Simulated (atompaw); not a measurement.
**Logarithmic derivatives: lead (Pb), PAW (atompaw)**

| Item | Value |
| --- | --- |
| Element | Pb (Z = 82) |
| Generator | atompaw 4.2.0.5 |
| Type | PAW |
| Functional | PBE |
| Relativity | scalar-relativistic |
| Frozen core | [Xe] 4f14 5d10 |
| Valence charge | 4 |
| Reference configuration | 6s2 6p2 |
| Partial waves | 6s (bound): rc 2.70 bohr; 6s channel at -0.4 Ry: rc 1.80 bohr; 6p (bound): rc 2.70 bohr; 6p channel at 0.6 Ry: rc 2.70 bohr; 6d channel at 0.25 Ry: rc 2.70 bohr |
| Local potential | troulliermartins scheme with l = 3 at -0.5 Ry, radius 2.40 bohr |
| Core correction | smooth core density matched at 1.45 bohr |
| Augmentation charge | gaussian compensation charge, radius 2.15 bohr; PAW radius 2.70 bohr; waves and projectors: custom rrkj vanderbiltortho |

The phase is arctan(r·u′/u) with u = r·R(r), unwrapped; energies in Ry, scanned from -3 to 5 Ry. A pole is an energy at which the radial function vanishes at the test radius. The pseudo phase is shifted by a multiple of π to meet the all-electron one at the reference energy, and phase errors are pseudo minus all-electron; the curves can meet again beyond the range given. Levels narrower than the energy grid can be missing from the lists of poles.

```tsv
channel	radius (bohr)	reference energy (Ry)	poles, all-electron	poles, pseudo	unbroken range about the reference energy with phases within 0.05 rad	phase error 1 Ry above the reference energy (rad)
s	2.71	-0.88	0.20	-2.06, 0.20	-2.0 to 2.6	+0.000
p	2.71	-0.26	1.82	1.81, 3.57	below 3.1	-0.000
d	2.71	0.25	-1.44, 4.45	1.08	-0.8 to 0.6	-2.205
```

Note: ghost state, extra bound levels that the all-electron valence spectrum of the same l lacks: s at -28.1 eV. A true bound ghost makes a file unfit for plane-wave use.

Phases in the p channel:

| E (Ry) | all-electron | pseudo |
| --- | --- | --- |
| -3.00 | 1.324 | 1.323 |
| -2.52 | 1.293 | 1.292 |
| -2.04 | 1.246 | 1.246 |
| -1.56 | 1.171 | 1.171 |
| -1.08 | 1.025 | 1.025 |
| -0.60 | 0.643 | 0.643 |
| -0.12 | -0.425 | -0.425 |
| 0.36 | -1.152 | -1.152 |
| 0.84 | -1.390 | -1.390 |
| 1.32 | -1.501 | -1.501 |
| 1.80 | -1.569 | -1.570 |
| 2.28 | -1.619 | -1.623 |
| 2.76 | -1.665 | -1.680 |
| 3.24 | -1.712 | -1.841 |
| 3.72 | -1.769 | -4.786 |
| 4.20 | -1.852 | -4.882 |
| 4.68 | -2.000 | -4.967 |

The atompaw run behind this took 11 s of wall time on one thread (processor not recorded).
